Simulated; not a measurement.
Es+, 98 electrons, occupied as [Rn] 5f11 7s1. Calculated with a radial shooting solver on a logarithmic mesh with Libxc functionals: scalar-relativistic Kohn-Sham, PBE, spin-polarised, spherical densities, point nucleus; open shells are filled with parallel spins first (spin-orbit coupling, left out, can overturn this in heavy ions).

Local quantities along the radius. ELF = 1/(1 + alpha^2) is the electron localisation function; alpha = (tau - tau_W)/tau_unif compares the Pauli kinetic energy density with that of the uniform gas (summed over spins); -r V(r) is the screened charge that the Kohn-Sham potential of spin up presents (atomic units); s = |grad rho|/(2 (3 pi^2)^(1/3) rho^(4/3)) is the reduced gradient; r v_xc is r times the local exchange-correlation potential of spin up (hartree bohr). tau is taken from the large components.

r (bohr)    ELF    alpha  -r V(r)       s   r v_xc
0.001546  0.999  0.02618    97.90  0.8025  -0.2266
0.001814  0.999  0.02994    97.69  0.7621  -0.2460
0.002129  0.999  0.03481    97.46  0.7304  -0.2674
0.002478  0.998  0.04086    97.20  0.7077  -0.2895
0.002908  0.998  0.04941    96.88  0.6913  -0.3145
0.003413  0.996  0.06121    96.52  0.6825  -0.3407
0.004005  0.994  0.07794    96.09  0.6812  -0.3676
0.0047    0.990   0.1024    95.61  0.6871  -0.3946
0.005515  0.981   0.1390    95.05  0.6998  -0.4208
0.00642   0.964   0.1921    94.44  0.7173  -0.4440
0.007534  0.928   0.2792    93.71  0.7386  -0.4658
0.008842  0.852   0.4169    92.88  0.7572  -0.4842
0.01038   0.717   0.6279    91.93  0.7613  -0.4990
0.01218   0.542   0.9192    90.85  0.7326  -0.5109
0.01429   0.397    1.232    89.62  0.6525  -0.5217
0.01677   0.336    1.407    88.24  0.5237  -0.5387
0.01952   0.362    1.328    86.78  0.3947  -0.5758
0.02291   0.470    1.062    85.08  0.3047  -0.6438
0.02688   0.612   0.7955    83.18  0.2822  -0.7260
0.03155   0.716   0.6297    81.06  0.3128  -0.8021
0.03702   0.748   0.5804    78.71  0.3728  -0.8592
0.04344   0.698   0.6577    76.12  0.4389  -0.8905
0.05058   0.565   0.8776    73.42  0.4758  -0.8963
0.05935   0.402    1.220    70.34  0.4364  -0.8912
0.06965   0.352    1.357    67.02  0.3086  -0.9167
0.08174   0.457    1.089    63.51  0.2072   -1.022
0.09592   0.624   0.7765    59.79  0.2166   -1.152
0.1126    0.701   0.6526    55.85  0.3027   -1.235
0.131     0.642   0.7475    51.94  0.4017   -1.242
0.1538    0.440    1.128    47.68  0.4392   -1.190
0.1805    0.318    1.465    43.34  0.3055   -1.160
0.2118    0.440    1.127    39.04  0.1624   -1.298
0.2485    0.647   0.7387    34.78  0.1947   -1.462
0.2916    0.713   0.6342    30.63  0.3238   -1.526
0.3395    0.626   0.7725    26.89  0.4687   -1.461
0.3984    0.398    1.230    23.20  0.5462   -1.309
0.4675    0.298    1.534    19.77  0.3980   -1.217
0.5487    0.469    1.065    16.70  0.2542   -1.336
0.6439    0.629   0.7678    13.83  0.3002   -1.442
0.7556    0.607   0.8044    11.20  0.4048   -1.453
0.8867    0.503   0.9947    8.922  0.4787   -1.400
1.032     0.441    1.126    7.124  0.4972   -1.346
1.211     0.462    1.079    5.609  0.5111   -1.308
1.422     0.512   0.9753    4.430  0.5844   -1.260
1.668     0.508   0.9835    3.534  0.7338   -1.173
1.958     0.415    1.188    2.873  0.9528   -1.048
2.297     0.266    1.660    2.401   1.216  -0.9125
2.674     0.165    2.247    2.094   1.439  -0.8032
3.138     0.152    2.366    1.885   1.579  -0.7236
3.683     0.241    1.775    1.740   1.764  -0.6582
4.322     0.421    1.173    1.596   2.241  -0.5594
5.072     0.589   0.8360    1.498   3.201  -0.4839
5.952     0.662   0.7138    1.455   5.042  -0.4514
6.929     0.622   0.7795    1.390   8.557  -0.3888
8.131     0.427    1.159    1.270   16.64  -0.2696
9.542     0.147    2.408    1.153   36.47  -0.1529

On this mesh the ELF has minima near r = 0.017, 0.070, 0.18, 0.47, 1.0, 3.1 bohr, which separate the shells, and maxima near 0.037 (0.75), 0.11 (0.70), 0.29 (0.71), 0.64 (0.63), 1.4 (0.51), 6.0 (0.66).

Timing: the calculation behind this took 0.57 s of wall time on one thread (processor not recorded).
